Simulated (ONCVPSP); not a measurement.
Building the ONCV potential for phosphorus (P) (PBEsol, scalar-relativistic).

```
Element                 : phosphorus (P)
Generator               : ONCVPSP 4.0.1
Type                    : optimised norm-conserving Vanderbilt (ONCV)
Functional              : PBEsol
Relativity              : scalar-relativistic
Frozen core             : [Ne]
Valence charge          : 5
Reference configuration : 3s2 3p3
Partial waves           : 3s: rc 1.30 bohr, ncon 4, nbas 7, qcut 4.1 1/bohr, 2 projectors, debl 1.6 Ha; 3p: rc 1.80 bohr, ncon 4, nbas 8, qcut 4.9 1/bohr, 2 projectors, debl 3.8 Ha; d scattering state at 0.47 Ha: rc 1.90 bohr, ncon 4, nbas 7, qcut 5.5 1/bohr, 2 projectors, debl 2.5 Ha
Local potential         : polynomial inside 1.05 bohr (lpopt 5, dvloc0 2 Ha)
Core correction         : polynomial model core, fcfact 0.25
```

All-electron outer shells of the reference configuration (PBEsol, scalar-relativistic, ld1.x):

| shell | level (eV) | outermost node (bohr) | outermost maximum (bohr) |
| --- | --- | --- | --- |
| 2s | -173.57 | 0.14 | 0.42 |
| 2p | -124.33 | – | 0.36 |
| 3s | -13.92 | 0.66 | 1.58 |
| 3p | -5.48 | 0.64 | 1.83 |

**Question.** Does the generator finish with these settings?

**Answer.** Yes, a potential is produced and its reference levels are reproduced.

**Question.** Estimate the cutoffs (Ha) at which the residual kinetic energy of the hardest occupied pseudo-wave falls to 1 and 0.1 mHa per electron.

**Answer.** 15 Ha and 62 Ha. The cutoffs count occupied waves only; projector 2 of the s channel, the hardest unoccupied one, needs 83 Ha at the loose tolerance.

**Question.** Does the potential have ghost states?

**Answer.** No bound ghost flagged; GHOST(+) flagged for s at 101.7 eV.

**Question.** Which valence shell sets the plane-wave cutoff?

**Answer.** 3s: 15 Ha for 1 mHa per electron, against 4 Ha for 3p.

**Question.** Tests: 3s2 3p2; 3s2 3p1; 3s2 3p0; 3s1 3p4. Which has the largest error in its energy relative to the reference configuration, and how large is it?

**Answer.** 3s2 3p0, with +45 meV (all-electron minus pseudo) on +58.52 eV.

Timing: the ONCVPSP run behind this took 4.7 s of wall time on one thread (processor not recorded).
